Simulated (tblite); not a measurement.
C8H8F (doublet state).
Geometry (GFN2-xTB, Å), atoms numbered from 1 in this order:
```
atom  x, y, z in Å
C1    -3.7912    0.2732    0.2191
C2    -2.6326   -0.0622    0.1902
C3    -1.2981   -0.4732    0.1572
C4    -1.0333   -1.9442    0.1762
C5    -0.3118    0.4966    0.1097
C6     1.0618    0.3206    0.0718
F7     1.5730   -0.9354    0.0774
C8     2.0088    1.3760    0.0263
C9     3.3413    1.1993   -0.0092
H10   -4.7966    0.5709    0.2443
H11   -0.4804   -2.2443   -0.7140
H12   -0.4233   -2.2115    1.0392
H13   -1.9670   -2.4999    0.2170
H14   -0.6388    1.5277    0.1008
H15    1.5893    2.3722    0.0221
H16    4.0189    2.0330   -0.0423
H17    3.7732    0.2133   -0.0049
```

Computed geometry: GFN2-xTB, gas phase. This method treats the open shell by occupation alone, without spin polarisation.

Take the most abundant isotopes and a rigid rotor. The values belong to one conformer with, in the numbering `[CH:1]#[C:2][C:3]([CH3:4])/[CH:5]=[C:6](\[F:7])[CH:8]=[CH2:9]`, C2–C3–C5–C6 180°, C5–C6–C8–C9 180°.

What are A, B and C (cm⁻¹)?

Ia = 121.99, Ib = 614.17, Ic = 733.06 u·Å²; 505379 MHz·u·Å²/I gives 4143, 822.9 and 689.4 MHz, that is A = 0.13819, B = 0.02745, C = 0.02300 cm⁻¹.

What kind of rotor is it?

A near-prolate asymmetric top: κ = (2 × 822.9 − 4143 − 689.4)/(4143 − 689.4) = -0.92.

Is it planar, by Δ = Ic − Ia − Ib?

Not planar: Δ = Ic − Ia − Ib = -3.10 u·Å². For a rigid frame Δ = −2 Σ m c², so Σ m c² = 1.55 u·Å² lies off the ab plane, practically all of it from hydrogen. The atom farthest from that plane is 0.88 Å away.

Estimate the classical rotational partition function at 50 K, 200 K and 500 K.

Point group Cs, symmetry number σ = 1; q = (√π/σ)·√((kT/h)³/(ABC)), k/h = 20836.6 MHz/K: 38900 at 50 K, 311000 at 200 K, 1230000 at 500 K.

For this open shell read J as N, the rotation without spin; fine and hyperfine splittings come on top. Its GFN2-xTB frequencies are all real (lowest 74 cm⁻¹). These are rigid-rotor constants of the computed structure; measured ground-state constants (B0) also hold zero-point vibration.

On an Arm Neoverse V2 with one thread, no GPU, shared host with 96 logical CPUs at a one-minute load of 34, this took 0.16 s. This is the geometry optimisation.
